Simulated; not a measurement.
Question: Coulomb parameter of the 3d shell of the vanadium ion V3+ in the model configuration [Ar] 3d1 4s1, as a second difference U = [E(n + 1) + E(n - 1) - 2 E(n)] / (1)^2 with all orbitals relaxed. "Bare": the charge of the atom changes with n. "Screened": the 4s shell takes up the change at fixed total charge, which measures U(3d,3d) + U(4s,4s) - 2 U(3d,4s). Calculated with a radial shooting solver on a logarithmic mesh with Libxc functionals: Dirac Kohn-Sham, BLYP, spin-unpolarised, spherical densities, finite nucleus; open shells are shared between the two j in proportion to 2j + 1; Fermi nuclear charge, rms radius 3.6002 fm. Estimate both.

Answer: U(bare) = 18.126 eV, U(screened by 4s) = 4.557 eV.

Time and hardware: 5 timed runs behind this took 0.07 to 0.08 s of wall time each (median 0.08 s), on one thread (processor not recorded).
